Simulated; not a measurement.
All-electron atom: Rn19+ in [Kr] 4d10 4f14 5s2 5p5.

All-electron calculation, non-relativistic Kohn-Sham, LDA (Slater exchange, Perdew-Wang correlation), spin-unpolarised, spherical densities, point nucleus; relativity is left out, which matters for an element this heavy. Program: a radial shooting solver on a logarithmic mesh with Libxc functionals.

Energy parts (hartree):
total: -21733.9758
kinetic: 21728.1502
electron-nucleus: -50620.3709
Hartree: 7523.9070
exchange-correlation: -365.6621

Orbitals (lengths in bohr, moments of r in powers of bohr; r(90%) holds 90 % of the orbital's charge):
orbital	occ.	eigenvalue (hartree)	<1/r>	r(90%)
1s	2	-3220.422	85.40	0.0313
2s	2	-562.1540	20.19	0.113
2p	6	-543.1434	20.24	0.100
3s	2	-148.6187	7.896	0.269
3p	6	-139.4426	7.860	0.261
3d	10	-122.2762	7.805	0.235
4s	2	-46.12109	3.534	0.568
4p	6	-41.99699	3.456	0.575
4d	10	-34.33678	3.300	0.588
4f	14	-23.82548	3.042	0.607
5s	2	-19.48418	1.708	1.11
5p	5	-17.84571	1.641	1.15

The highest occupied level is 5p at -485.61 eV. Virial ratio -V/T = 2.00027.

The run behind this took 0.09 s of wall time on one thread (processor not recorded).
